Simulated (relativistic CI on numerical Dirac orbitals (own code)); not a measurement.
## Radial parameters of Pa23+

Method of calculation: Dirac-Coulomb-Breit CI, KLI orbitals optimised for each configuration, model QED (radiative potential, 1s self-energy scaled to tabulated hydrogen-like ionisation energies), unscaled Slater integrals (own radial code, finite nucleus).

Slater integrals F^k, G^k are unscaled and averaged over j, outside the closed core [Kr] 4d10 4f14; ζ comes from projecting the Hamiltonian with its Breit term on Σ l·s of the shell.

- 5s²5p⁵5d: ζ(5p) = 322160, F^2(5p,5d) = 139770, G^1(5p,5d) = 173610, G^3(5p,5d) = 110970, ζ(5d) = 33515 cm⁻¹; <r>(5p) = 0.7052, <r^2>(5p) = 0.556, <r>(5d) = 0.7773, <r^2>(5d) = 0.6779 (bohr units).
- 5s5p⁶5d: G^2(5s,5d) = 128120, ζ(5d) = 33493 cm⁻¹; <r>(5s) = 0.6483, <r^2>(5s) = 0.4683, <r>(5d) = 0.777, <r^2>(5d) = 0.6775 (bohr units).
- 5s²5p⁵5f: ζ(5p) = 323260, F^2(5p,5f) = 124630, G^2(5p,5f) = 112670, G^4(5p,5f) = 78439, ζ(5f) = 4978.8 cm⁻¹; <r>(5p) = 0.7049, <r^2>(5p) = 0.5555, <r>(5f) = 0.8668, <r^2>(5f) = 0.8509 (bohr units).

In this model ζ of a weakly bound d, f or g electron outside closed shells comes out too small, for d by up to a factor of two or three and at times with the wrong sign; that of an outer p electron is too small as well.

Averages of the first 10 configurations, taken without configuration mixing, which lowers the lowest level and can move excited configurations by several eV; other configurations of the list can lie among them:

| Configuration | Parity | States | Average energy above the lowest level (eV) |
| --- | --- | --- | --- |
| 5s²5p⁶ | even | 1 | 0.1 |
| 5s²5p⁵5d | odd | 60 | 124.9 |
| 5s5p⁶5d | even | 20 | 236.3 |
| 5s²5p⁵5f | even | 84 | 253.1 |
| 5s5p⁶5f | odd | 28 | 364.9 |
| 5s²5p⁵5g | odd | 108 | 359.3 |
| 5s²5p⁵6s | odd | 12 | 250.7 |
| 5s5p⁶5g | even | 36 | 471.5 |
| 5s²5p⁵6p | even | 36 | 296.0 |
| 5p⁶5d² | even | 45 | 475.8 |

Cost: the run behind this took 2.3 s on one thread of Arm Neoverse N1. The host was shared with other jobs.
